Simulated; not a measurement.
A nudged elastic band was laid between two geometries of C2H7Ga + ClH (12 atoms, charge 0, multiplicity 1).

The calculation used RKS BHLYP-D4/def2-SVP.

```
movable images  : 5
climbing image  : yes
spring          : 5.0 eV/Å²
optimiser       : quadratic models (default)
start path      : through a guess of the saddle point
force threshold : 0.03 eV/Å
iteration limit : 60
end points      : relaxed
```

First end point:

```xyz
12
Properties=species:S:1:pos:R:3
Ga 0.520 0.207 0.149
H 1.770 -0.077 1.074
C 0.569 -0.426 -1.721
C -0.889 1.430 0.796
H 0.397 -2.353 1.972
Cl -0.660 -2.207 1.264
H 1.252 0.201 -2.307
H -0.414 -0.382 -2.198
H 0.942 -1.453 -1.784
H -1.033 1.352 1.876
H -0.608 2.467 0.577
H -1.846 1.241 0.301
```

Last end point:

```xyz
12
Properties=species:S:1:pos:R:3
Ga -0.495 -0.275 -0.081
H 1.829 -0.498 1.397
C 0.562 -0.564 -1.701
C -0.971 1.364 0.878
H 1.429 -1.100 1.617
Cl -1.387 -2.083 0.753
H 1.305 0.224 -1.848
H -0.103 -0.566 -2.572
H 1.065 -1.533 -1.665
H -0.749 1.250 1.942
H -0.438 2.238 0.495
H -2.047 1.543 0.785
```

(1) What changes between the two ends?

(2) Give the energies along the band, and the barrier.

(3) What is the geometry of the highest image?

(4) What are the harmonic wavenumbers there?

## Answers

(1) Bonds broken: Ga1–H2, H5–Cl6. Bonds formed: Ga1–Cl6, H2–H5. C2H7Ga + ClH becomes C2H6ClGa + H2.

(2) The forces met the threshold. The highest image is number 3 of 0 to 6, 0.31 eV above the first end and 1.42 eV above the last; the last end lies 1.11 eV below the first. A vibrational analysis at the climbing image gives one clearly imaginary mode, 953i cm⁻¹: a first-order saddle point. The orbitals stay closed-shell, which can raise the energy where a bond breaks towards radicals; this wasn't checked here.

| image | path coordinate (Å) | energy (eV) | Ga1–H2 (Å) | H5–Cl6 (Å) | Ga1–Cl6 (Å) |
| --- | --- | --- | --- | --- | --- |
| 0 | 0.00 | 0.00 | 1.58 | 1.28 | 2.91 |
| 1 | 0.53 | 0.02 | 1.59 | 1.28 | 2.93 |
| 2 | 1.06 | 0.09 | 1.60 | 1.31 | 2.88 |
| 3 | 1.59 | 0.31 | 1.70 | 1.49 | 2.60 |
| 4 | 2.26 | -0.68 | 2.07 | 2.12 | 2.28 |
| 5 | 2.94 | -1.08 | 2.52 | 2.72 | 2.19 |
| 6 | 3.61 | -1.11 | 2.76 | 3.11 | 2.18 |

(3) 
```xyz
12
Properties=species:S:1:pos:R:3
Ga 0.185 0.006 0.102
H 1.389 -0.521 1.187
C 0.594 -0.534 -1.733
C -0.914 1.418 0.893
H 0.674 -1.374 1.405
Cl -0.574 -2.180 1.293
H 1.300 0.168 -2.188
H -0.312 -0.546 -2.344
H 1.040 -1.530 -1.751
H -1.078 1.228 1.955
H -0.419 2.389 0.787
H -1.885 1.476 0.394
```

(4) 953i, 64, 70, 104, 137, 156, 265, 455, 561, 625, 708, 745, 790, 824, 1072, 1117, 1279, 1282, 1373, 1479, 1483, 1484, 1490, 1720, 3120, 3121, 3213, 3214, 3234, 3235 cm⁻¹.

Time of the run: 5.9 min on 2 threads of Intel(R) Xeon(R) Platinum 8488C (Sapphire Rapids) (shared host), peak memory 0.32 GiB.
